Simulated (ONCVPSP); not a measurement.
## Before and after: ONCV potential for curium (Cm)

ONCVPSP 4.0.1 input, shortened (lines: element, Z, core and valence counts, functional; n l f; lmax; l rc ep ncon nbas qcut; lloc lpopt rc5 dvloc0; l nproj debl; icmod fcfact rcfact), LDA (Perdew-Wang 92), scalar-relativistic:

```
  Cm 96.00   13    5  -001012      upf
    1    0    2.00
    2    0    2.00
    2    1    6.00
    3    0    2.00
    3    1    6.00
    3    2   10.00
    4    0    2.00
    4    1    6.00
    4    2   10.00
    4    3   14.00
    5    0    2.00
    5    1    6.00
    5    2   10.00
    5    3    7.00
    6    0    2.00
    6    1    6.00
    6    2    1.00
    7    0    1.00
    3
    0    2.55    0.00    4    8    5.90
    1    2.80    0.00    4    7    3.90
    2    2.95    0.00    4    8    4.20
    3    1.30    0.00    3    7   11.90
    4    4    1.00    4.00
    0    2    2.70
    1    2    1.60
    2    2    3.50
    3    2    2.80
    0    0.00    0.00
```

In the p channel the program set the typed energies aside and used -1.198, 0.050 Ha.

Change: local potential polynomial inside 1.00 bohr (lpopt 4, dvloc0 7 Ha).

Cutoffs: the cutoffs (Ha) at which the residual kinetic energy of the hardest occupied pseudo-wave falls to 1 and 0.1 mHa per electron; they do not see the model core or the augmentation charge, which bear on the density cutoff. Errors are all-electron minus pseudo energies relative to the spin-unpolarised reference configuration.

**Question.** Predict the effect on cutoff, ghosts and configuration errors.

**Answer.** The potential gets neither clearly harder nor softer (57 Ha and 63 Ha → 57 Ha and 63 Ha); both files keep a bound ghost (s); the lowest positive-energy flag moves from p at 20.5 eV to p at 45.3 eV; of the 4 tests that both files solve, the error grows in 0 and shrinks in 1 by more than 15 % and 0.3 meV (median size 6.9 → 6.3 meV).

```tsv
quantity	base	changed
cutoff, loose	57 Ha	57 Ha
cutoff, tight	63 Ha	63 Ha
bound ghosts	s	s
GHOST(+) flags under 300 eV	p at 20.5 eV, d at 134.8 eV	p at 45.3 eV, d at 144.9 eV
error for 5f7 6s2 6p6 6d1 7s2, meV [ΔE -7.38 eV]	+4.0	+4.0
error for 5f7 6s2 6p6 6d1 7s0, meV [ΔE 13.14 eV]	-7.6	-7.5
error for 5f7 6s2 6p6 6d0 7s0, meV [ΔE 32.13 eV]	-17	-16
error for 5f7 6s2 6p6 6d0 7s2, meV [ΔE -1.96 eV]	-6.1	-5.0
s: phases at 2.59 bohr within 0.05 rad from the reference energy up to (Ha; the scan ends near 5)	3.3	3.5
p: phases at 2.84 bohr within 0.05 rad from the reference energy up to (Ha; the scan ends near 5)	0.7	1.5
d: phases at 3.00 bohr within 0.05 rad from the reference energy up to (Ha; the scan ends near 5)	1.2	1.2
f: phases at 1.32 bohr within 0.05 rad from the reference energy up to (Ha; the scan ends near 5)	to the end of the scan	to the end of the scan
```

 A true bound ghost makes a file unfit for plane-wave use even where its test errors are small: the radial tests pick states by their node count and pass the ghost by.

Timing: of two timed runs behind this, the shorter took 6.3 s of wall time and the longer 6.4 s, on one thread (processor not recorded).
